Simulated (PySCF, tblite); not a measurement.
Isomers of C6H13FOSi2. All values are computed: GFN2-xTB (tblite) harmonic vibrations without scaling, gas phase. The method is semi-empirical: single wavenumbers can be off by several per cent or more. Modes of hydrogen on silicon can be 10 to 20 % off. One conformer each.

Electronic energies: PBE0/pcSseg-1 single points on the GFN2-xTB geometries (PySCF, gas phase).

| SMILES | electronic energy, lowest = 0 (kJ/mol) |
| --- | --- |
| C#C[C@@H](F)C[C@@H]([SiH3])CO[SiH3] | 160.5 |
| C=C[Si@@H]1[C@@H](CF)C[Si@H]1OC | 0.0 |
| C#C[C@@H](F)C[C@H]([SiH3])CO[SiH3] | 163.7 |

Task: How do GFN2-xTB zero-point energies change the relative energies?

Result: 
```json
{"SMILES": "C=C[Si@@H]1[C@@H](CF)C[Si@H]1OC", "ZPE (kJ/mol)": "456.3", "of it from modes above 1550 cm⁻¹": "232.1", "electronic (kJ/mol)": "0.0", "with ZPE, lowest = 0 (kJ/mol)": "0.0", "lowest mode (cm⁻¹)": "33", "rings": "1"}
{"SMILES": "C#C[C@@H](F)C[C@@H]([SiH3])CO[SiH3]", "ZPE (kJ/mol)": "431.2", "of it from modes above 1550 cm⁻¹": "220.5", "electronic (kJ/mol)": "160.5", "with ZPE, lowest = 0 (kJ/mol)": "135.4", "lowest mode (cm⁻¹)": "22", "rings": "0"}
{"SMILES": "C#C[C@@H](F)C[C@H]([SiH3])CO[SiH3]", "ZPE (kJ/mol)": "430.5", "of it from modes above 1550 cm⁻¹": "220.4", "electronic (kJ/mol)": "163.7", "with ZPE, lowest = 0 (kJ/mol)": "138.0", "lowest mode (cm⁻¹)": "7i", "rings": "0"}
```

The zero-point energies span 25.8 kJ/mol, from `C#C[C@@H](F)C[C@H]([SiH3])CO[SiH3]` to `C=C[Si@@H]1[C@@H](CF)C[Si@H]1OC`. Slightly imaginary modes are left out of the zero-point energy: `C#C[C@@H](F)C[C@H]([SiH3])CO[SiH3]` 7.3i cm⁻¹. The order is unchanged.

Task: And how do the electronic energies of GFN2-xTB itself compare?

Result: `C=C[Si@@H]1[C@@H](CF)C[Si@H]1OC` 61.6; `C#C[C@@H](F)C[C@@H]([SiH3])CO[SiH3]` 0.0; `C#C[C@@H](F)C[C@H]([SiH3])CO[SiH3]` 0.9 kJ/mol, lowest = 0. Against the energies above, taken from the same isomer `C=C[Si@@H]1[C@@H](CF)C[Si@H]1OC`, the largest difference is 224.4 kJ/mol.

Wall times with 23 atoms in the input: PBE0/pcSseg-1 NMR shielding in PySCF (3 runs), 2.1 to 2.5 min each. They ran on one thread of Arm Neoverse N1. The hosts were shared, so the times are rough.
